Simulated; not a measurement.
The gradient vanishes at this geometry of [SH3]− (point group C2v).

```xyz
4

S     -0.4062     0.0000     0.0000
H     -0.2556     0.0000     1.6535
H     -0.2556     0.0000    -1.6535
H      0.9174     0.0000     0.0000
```
Charge -1, spin multiplicity 1.

### Question
A frequency calculation with frozen-core MP2/def2-TZVPD, restricted as run follows. What does it show?

### Answer
First-order saddle, 252i cm⁻¹. Modes (cm⁻¹): 252i, 867, 984, 1189, 1469, 2838. The lowest imaginary mode moves mainly H2, H3. Stepping along it and relaxing lowers the energy by 2.48 eV: it ends as a complex of HS + H2 (closest contact S1···H4 2.9 Å, total charge -1), SMILES [H][H].[SH-], and the point group is then Cs (minimum of the loosely bound pieces). At the end point: Which piece holds the charge is not read from the run. At the end point: Distances between the pieces and their soft modes are only loosely converged.
